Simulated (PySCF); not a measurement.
C₇H₁₅, charge +1, triplet, at a GFN2-xTB geometry of the parent state (a state made from the parent by changing its charge; the spin is typed, not shown lowest); MP2/STO-3G (PySCF).

The PySCF input:
```python
from pyscf import gto, scf, mp

mol = gto.M(
    atom='''
C     3.474209    0.403589    0.073672
C     2.176338   -0.207391   -0.431003
C     1.073349   -0.142870    0.645131
C    -0.132206   -0.868273    0.377157
C    -1.449952   -0.417704    0.693344
C    -1.881565    0.236072   -0.687774
C    -3.305219    0.746197   -0.541357
H     3.885700   -0.169066    0.900778
H     3.323034    1.429202    0.400547
H     4.208222    0.412304   -0.727173
H     1.827867    0.348381   -1.303439
H     2.344375   -1.241541   -0.733475
H     1.489605   -0.691360    1.512766
H     0.894021    0.878642    0.993261
H    -0.038680   -1.789121   -0.193796
H    -1.490567    0.352939    1.461501
H    -2.158761   -1.220437    0.890888
H    -1.208321    1.059544   -0.922677
H    -1.829753   -0.507159   -1.482412
H    -3.384507    1.491218    0.245281
H    -3.591382    1.210642   -1.483760
H    -4.000571   -0.061908   -0.333311
''',
    basis='sto-3g',
    charge=1,
    spin=2,
    verbose=4,
)

mf = scf.UHF(mol)
mf.kernel()

pt = mp.MP2(mf)
pt.kernel()
print('E(MP2) = %.10f' % pt.e_tot)
```

The log (banner, timings and long lists left out):

```
PySCF version 2.14.0

[INPUT] verbose = 4
[INPUT] num. atoms = 22
[INPUT] num. electrons = 56
[INPUT] charge = 1
[INPUT] spin (= nelec alpha-beta = 2S) = 2
[INPUT] symmetry False subgroup None
[INPUT] Mole.unit = angstrom
[INPUT] Symbol           X                Y                Z      unit          X                Y                Z       unit  Magmom
[INPUT]  1 C      3.474209000000   0.403589000000   0.073672000000 AA    6.565303509499   0.762672676887   0.139219903049 Bohr   0.0
[INPUT]  2 C      2.176338000000  -0.207391000000  -0.431003000000 AA    4.112682774484  -0.391912190700  -0.814477628866 Bohr   0.0
[INPUT]  3 C      1.073349000000  -0.142870000000   0.645131000000 AA    2.028335646076  -0.269985171417   1.219120904467 Bohr   0.0
[INPUT]  4 C     -0.132206000000  -0.868273000000   0.377157000000 AA   -0.249833132024  -1.640798171354   0.712723435963 Bohr   0.0
[INPUT]  5 C     -1.449952000000  -0.417704000000   0.693344000000 AA   -2.740012173765  -0.789346161135   1.310230270110 Bohr   0.0
[INPUT]  6 C     -1.881565000000   0.236072000000  -0.687774000000 AA   -3.555642535567   0.446111425678  -1.299704495597 Bohr   0.0
[INPUT]  7 C     -3.305219000000   0.746197000000  -0.541357000000 AA   -6.245958691709   1.410107964972  -1.023016465616 Bohr   0.0
[INPUT]  8 H      3.885700000000  -0.169066000000   0.900778000000 AA    7.342908802222  -0.319488436976   1.702223719033 Bohr   0.0
[INPUT]  9 H      3.323034000000   1.429202000000   0.400547000000 AA    6.279624162618   2.700800356681   0.756924130016 Bohr   0.0
[INPUT] 10 H      4.208222000000   0.412304000000  -0.727173000000 AA    7.952387051369   0.779141640063  -1.374157815178 Bohr   0.0
[INPUT] 11 H      1.827867000000   0.348381000000  -1.303439000000 AA    3.454168022130   0.658344677002  -2.463142730077 Bohr   0.0
[INPUT] 12 H      2.344375000000  -1.241541000000  -0.733475000000 AA    4.430226683277  -2.346172462419  -1.386066869215 Bohr   0.0
[INPUT] 13 H      1.489605000000  -0.691360000000   1.512766000000 AA    2.814945483783  -1.306481053479   2.858713430554 Bohr   0.0
[INPUT] 14 H      0.894021000000   0.878642000000   0.993261000000 AA    1.689454839610   1.660392741540   1.876991260212 Bohr   0.0
[INPUT] 15 H     -0.038680000000  -1.789121000000  -0.193796000000 AA   -0.073094606498  -3.380948693708  -0.366221364036 Bohr   0.0
[INPUT] 16 H     -1.490567000000   0.352939000000   1.461501000000 AA   -2.816763400315   0.666958048678   2.761836620778 Bohr   0.0
[INPUT] 17 H     -2.158761000000  -1.220437000000   0.890888000000 AA   -4.079467058392  -2.306291682286   1.683534327662 Bohr   0.0
[INPUT] 18 H     -1.208321000000   1.059544000000  -0.922677000000 AA   -2.283395760561   2.002247976926  -1.743606831435 Bohr   0.0
[INPUT] 19 H     -1.829753000000  -0.507159000000  -1.482412000000 AA   -3.457732045601  -0.958391611608  -2.801352683769 Bohr   0.0
[INPUT] 20 H     -3.384507000000   1.491218000000   0.245281000000 AA   -6.395791296673   2.817993612022   0.463513913559 Bohr   0.0
[INPUT] 21 H     -3.591382000000   1.210642000000  -1.483760000000 AA   -6.786728388693   2.287781814896  -2.803900034585 Bohr   0.0
[INPUT] 22 H     -4.000571000000  -0.061908000000  -0.333311000000 AA   -7.559983531877  -0.116989164920  -0.629866504305 Bohr   0.0

nuclear repulsion = 305.821488144824
number of shells = 36
number of NR pGTOs = 150
number of NR cGTOs = 50
basis = sto-3g
ecp = {}

******** <class 'pyscf.scf.uhf.UHF'> ********
method = UHF
initial guess = minao
damping factor = 0
level_shift factor = 0
DIIS = <class 'pyscf.scf.diis.CDIIS'>
diis_start_cycle = 1
diis_space = 8
diis_damp = 0
SCF conv_tol = 1e-09
SCF conv_tol_grad = None
SCF max_cycles = 50
direct_scf = True
direct_scf_tol = 1e-13
number electrons alpha = 29  beta = 27
Set gradient conv threshold to 3.16228e-05
init E= -271.830578253157

cycle= 1 E= -270.106034438397  delta_E= 1.72  |g|= 0.255  |ddm|= 3.79
cycle= 2 E= -270.167178372661  delta_E= -0.0611  |g|= 0.0779  |ddm|= 0.464
cycle= 3 E= -270.174528871203  delta_E= -0.00735  |g|= 0.031  |ddm|= 0.154
cycle= 4 E= -270.176764239586  delta_E= -0.00224  |g|= 0.0186  |ddm|= 0.0853
cycle= 5 E= -270.177995434268  delta_E= -0.00123  |g|= 0.0137  |ddm|= 0.0614
cycle= 6 E= -270.17950846365  delta_E= -0.00151  |g|= 0.0126  |ddm|= 0.0903
cycle= 7 E= -270.180556165146  delta_E= -0.00105  |g|= 0.0102  |ddm|= 0.0724
cycle= 8 E= -270.181748263144  delta_E= -0.00119  |g|= 0.00766  |ddm|= 0.103
cycle= 9 E= -270.182436369378  delta_E= -0.000688  |g|= 0.00456  |ddm|= 0.0878
cycle= 10 E= -270.182636041519  delta_E= -0.0002  |g|= 0.00397  |ddm|= 0.0384
cycle= 11 E= -270.18272469143  delta_E= -8.86e-05  |g|= 0.00578  |ddm|= 0.0852
cycle= 12 E= -270.18277648003  delta_E= -5.18e-05  |g|= 0.00156  |ddm|= 0.026
cycle= 13 E= -270.182782386396  delta_E= -5.91e-06  |g|= 0.00083  |ddm|= 0.00791
cycle= 14 E= -270.182784952888  delta_E= -2.57e-06  |g|= 0.000559  |ddm|= 0.00806
cycle= 15 E= -270.182786176902  delta_E= -1.22e-06  |g|= 0.000279  |ddm|= 0.00409
cycle= 16 E= -270.182786579394  delta_E= -4.02e-07  |g|= 0.000114  |ddm|= 0.00189
cycle= 17 E= -270.182786671956  delta_E= -9.26e-08  |g|= 5.13e-05  |ddm|= 0.000961
cycle= 18 E= -270.182786687915  delta_E= -1.6e-08  |g|= 2.66e-05  |ddm|= 0.000355
cycle= 19 E= -270.18278669246  delta_E= -4.54e-09  |g|= 1.22e-05  |ddm|= 0.000185
cycle= 20 E= -270.182786693609  delta_E= -1.15e-09  |g|= 5.55e-06  |ddm|= 0.000126
cycle= 21 E= -270.182786693773  delta_E= -1.64e-10  |g|= 3.24e-06  |ddm|= 3.83e-05
Extra cycle  E= -270.182786693806  delta_E= -3.35e-11  |g|= 2.51e-06  |ddm|= 7.92e-06
converged SCF energy = -270.182786693806  <S^2> = 2.021478  2S+1 = 3.0142847

******** <class 'pyscf.mp.ump2.UMP2'> ********
nocc = (np.int64(29), np.int64(27)), nmo = (50, 50)
E(UMP2) = -270.530408671866  E_corr = -0.347621978060171
E(SCS-UMP2) = -270.561822929959  E_corr = -0.379036236152311
E_corr(same-spin) = -0.0439732355998787
E_corr(oppo-spin) = -0.303648742460292
E(MP2) = -270.5304086719
```
